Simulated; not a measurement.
Reactions of CH$_{6}$BNOSi (`B[SiH2]C(=N)O`).

Isolated molecules relaxed with PBE0-D4/def2-TZVP; ΔE leaves out vibrations. CCSD(T)/CBS adds triple-zeta CCSD(T) − MP2 to the extrapolated MP2 energy (def2 sets, frozen cores). This one scheme is used for every species. Double bonds are as drawn, so ΔE can hold a change between cis and trans. For Br, Se outer-core shells are correlated without core-valence functions, which leaves a few kJ/mol of doubt a bond. Scalar relativity is left out up to krypton. One conformer a species, not always the lowest. Close contacts that the SMILES don't draw, and that count in the energies: Br···B 2.28 Å in `BC(F)Br`; F···B 1.87 Å in `B[SiH2]C(B)F`.

Question: Order these by ΔE at CCSD(T)/CBS, lowest first. (An estimate is asked.)
A. `B[SiH2]C(=N)O` + `N=C(N)F` → `BNC(=N)F` + `N=C(O)[SiH3]`
B. `B[SiH2]C(=N)O` + `CC(O)F` → `BOC(C)F` + `N=C(O)[SiH3]`
C. `B[SiH2]C(=N)O` + `CO/C=C/O` → `B[SiH2]/C=C/O` + `COC(=N)O`
D. `B[SiH2]C(=N)O` + `BC(F)Br` → `B[SiH2]C(B)F` + `N=C(O)Br`
E. `B[SiH2]C(=N)O` + `CC[SeH]` → `B[Se]CC` + `N=C(O)[SiH3]`
F. `B[SiH2]C(=N)O` + `CS[SiH3]` → `B[SiH2]CS[SiH3]` + `N=CO`
G. `B[SiH2]C(=N)O` + `O[BH][AlH2]` → `B[SiH2][B](O)[AlH2]` + `N=CO`

Answer: B (-1.80 eV), A (-1.68 eV), E (-1.45 eV), C (-0.90 eV), F (-0.18 eV), G (-0.07 eV), D (+0.26 eV).

Largest T1 diagnostic: 0.020, for `B[SiH2][B](O)[AlH2]`.

Wall times of runs on species here (6 to 14 atoms): PBE0-D4/def2-TZVP relaxation (19 runs), 6 s to 1.9 min each; PBE0-D4/def2-TZVP vibrational analysis (12 runs), 17 s to 3.9 min each. They ran on 2 to 4 threads of various AMD EPYC, Arm Neoverse and Intel Xeon processors (where recorded). Some hosts were shared, and the program was a development build.
